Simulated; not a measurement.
The thorium ion Th2+, configuration [Rn] 5f1 7p1 (not the ground configuration). Method: Dirac Kohn-Sham, BLYP, spin-unpolarised, spherical densities, finite nucleus; open shells are shared between the two j in proportion to 2j + 1; Fermi nuclear charge, rms radius 5.7848 fm; computed with a radial shooting solver on a logarithmic mesh with Libxc functionals.

Radial electron density D(r) = 4 pi r^2 rho(r):

| r (bohr) | D(r) (e/bohr) |
|---|---|
| 0.003287 | 81.77 |
| 0.003857 | 93.97 |
| 0.004527 | 106.1 |
| 0.005312 | 117.5 |
| 0.006234 | 127.1 |
| 0.007374 | 134.4 |
| 0.008654 | 137.7 |
| 0.01016 | 137.3 |
| 0.01192 | 133.6 |
| 0.01398 | 127.9 |
| 0.01641 | 122.9 |
| 0.01926 | 121.3 |
| 0.02278 | 126.3 |
| 0.02673 | 137.7 |
| 0.03137 | 153.2 |
| 0.03682 | 167.2 |
| 0.04321 | 173.3 |
| 0.0507 | 168.0 |
| 0.05998 | 153.5 |
| 0.07038 | 141.4 |
| 0.0826 | 140.8 |
| 0.09693 | 152.9 |
| 0.1137 | 165.8 |
| 0.1335 | 163.1 |
| 0.1579 | 139.0 |
| 0.1853 | 111.6 |
| 0.2175 | 101.1 |
| 0.2552 | 110.0 |
| 0.2995 | 119.0 |
| 0.3514 | 109.0 |
| 0.4157 | 80.45 |
| 0.4878 | 54.51 |
| 0.5725 | 41.19 |
| 0.6718 | 36.66 |
| 0.7884 | 32.10 |
| 0.9252 | 24.65 |
| 1.086 | 17.23 |
| 1.284 | 12.18 |
| 1.507 | 9.437 |
| 1.769 | 7.143 |
| 2.076 | 4.726 |
| 2.436 | 2.613 |
| 2.858 | 1.258 |
| 3.381 | 0.6214 |
| 3.968 | 0.4174 |
| 4.656 | 0.3119 |
| 5.464 | 0.1983 |
| 6.412 | 0.09459 |
| 7.525 | 0.03192 |
| 8.901 | 0.006692 |
| 10.45 | 0.0009618 |

D(r) has 4 maxima, at r = 0.00923, 0.0436, 0.121, 0.302 bohr, and minima at 0.0187, 0.0769, 0.216 bohr, inside which lie 2.06, 10.95, 30.12 electrons.

The calculation behind this took 0.23 s of wall time on one thread (processor not recorded).
